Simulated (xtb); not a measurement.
H3Si2, charge +1, singlet, from a rough starting geometry (a state made from the parent by changing its charge); GFN2-xTB (xtb 6.7.1).

Input for xtb:
```
$ xtb mol.xyz --gfn 2 --chrg 1 --opt vtight --json

# file mol.xyz
5

Si     1.42531082    -0.89057384     0.29507145
Si    -0.62561464     0.15447864     0.02230337
H      2.35349457     0.20871598    -0.18979753
H     -1.47765725     1.42252842    -0.02509169
H     -1.69215121    -0.86627152    -0.13438625
```

Output, abridged:

```
   ID    Z sym.   atoms
    1   14 Si     1, 2
    2    1 H      3-5

           -------------------------------------------------
          |                Calculation Setup                |
           -------------------------------------------------

           -------------------------------------------------
          |                 G F N 2 - x T B                 |
           -------------------------------------------------

          ...................................................
          :                      SETUP                      :
          :.................................................:
          :  # basis functions                  23          :
          :  # atomic orbitals                  21          :
          :  # shells                            9          :
          :  # electrons                        10          :
          :  max. iterations                   250          :
          :  Hamiltonian                  GFN2-xTB          :
          :  restarted?                      false          :
          :  GBSA solvation                  false          :
          :  PC potential                    false          :
          :  electronic temp.          300.0000000     K    :
          :  accuracy                    1.0000000          :
          :  -> integral cutoff          0.2500000E+02      :
          :  -> integral neglect         0.1000000E-07      :
          :  -> SCF convergence          0.1000000E-05 Eh   :
          :  -> wf. convergence          0.1000000E-03 e    :
          :  Broyden damping             0.4000000          :
          :  net charge                          1          :
          :  unpaired electrons                  0          :
          ...................................................

 iter      E             dE          RMSdq      gap      omega  full diag
   1     -4.4914933 -0.449149E+01  0.213E+01    1.42       0.0  T
   2     -4.5211829 -0.296895E-01  0.158E+01    1.28       1.0  T
   3     -4.4434370  0.777459E-01  0.799E+00    1.32       1.0  T
   4     -4.5292345 -0.857975E-01  0.215E+00    1.44       1.0  T
   5     -4.5328466 -0.361211E-02  0.860E-01    1.68       1.0  T
   6     -4.5333644 -0.517807E-03  0.533E-01    1.63       1.0  T
   7     -4.5334983 -0.133943E-03  0.160E-01    1.67       1.0  T
   8     -4.5335013 -0.298406E-05  0.488E-02    1.66       1.0  T
   9     -4.5335031 -0.181493E-05  0.190E-02    1.66       2.3  T
[...]
 * total energy  :    -4.5087805 Eh     change       -0.3104884E-06 Eh
 * total energy  :    -4.5087807 Eh     change       -0.2691469E-06 Eh
 * total energy  :    -4.5087810 Eh     change       -0.2450687E-06 Eh
 * total energy  :    -4.5087812 Eh     change       -0.2506652E-06 Eh
 * total energy  :    -4.5087815 Eh     change       -0.2595138E-06 Eh
 * total energy  :    -4.5087818 Eh     change       -0.2620678E-06 Eh
 * total energy  :    -4.5087820 Eh     change       -0.2544585E-06 Eh
 * total energy  :    -4.5087822 Eh     change       -0.2364646E-06 Eh
 * total energy  :    -4.5087825 Eh     change       -0.2191534E-06 Eh
 * total energy  :    -4.5087827 Eh     change       -0.2012544E-06 Eh
 * total energy  :    -4.5087829 Eh     change       -0.1910000E-06 Eh
 * total energy  :    -4.5087829 Eh     change       -0.8353852E-07 Eh
   *** GEOMETRY OPTIMIZATION CONVERGED AFTER 44 ITERATIONS ***
         :: total energy              -4.508782936194 Eh    ::
[...]
       ...                                ...                  ...
        21                          0.9583807              26.0789
      -------------------------------------------------------------
                  HL-Gap            0.0597888 Eh            1.6269 eV
             Fermi-level           -0.5256025 Eh          -14.3024 eV

     #   Z          covCN         q      C6AA      α(0)
     1  14 Si       1.851     0.473   180.741    28.570
     2  14 Si       2.772     0.439   177.204    29.230
     3   1 H        0.907     0.019     2.748     2.593
     4   1 H        0.912     0.074     2.040     2.234
     5   1 H        0.916    -0.006     3.168     2.784

 Mol. C6AA /au·bohr⁶  :        989.134637
 Mol. C8AA /au·bohr⁸  :      58825.843872
 Mol. α(0) /au        :         65.411208

Wiberg/Mayer (AO) data.
largest (>0.10) Wiberg bond orders for each atom

 ---------------------------------------------------------------------------
     #   Z sym  total        # sym  WBO       # sym  WBO       # sym  WBO
 ---------------------------------------------------------------------------
     1  14 Si   2.361 --     2 Si   1.319     3 H    0.923
     2  14 Si   3.205 --     1 Si   1.319     5 H    0.923     4 H    0.891
     3   1 H    1.000 --     1 Si   0.923
     4   1 H    0.994 --     2 Si   0.891
     5   1 H    1.000 --     2 Si   0.923
 ---------------------------------------------------------------------------

Topologies differ in total number of bonds
Writing topology from bond orders to xtbtopo.mol

molecular dipole:
                 x           y           z       tot (Debye)
 q only:        0.652      -0.435       0.159
   full:        0.730      -0.387       0.126       2.124
molecular quadrupole (traceless):
                xx          xy          yy          xz          yz          zz
 q only:        3.960      -4.123      -0.803       1.154      -0.804      -3.157
  q+dip:        5.613      -4.333      -0.852       0.808      -1.752      -4.761
   full:        2.742      -2.593      -2.772       1.055       2.266       0.030

optimized geometry written to: xtbopt.xyz

           -------------------------------------------------
          | TOTAL ENERGY               -4.508782936194 Eh   |
          | GRADIENT NORM               0.000110453519 Eh/α |
          | HOMO-LUMO GAP               1.626935865363 eV   |
           -------------------------------------------------

normal termination of xtb
```
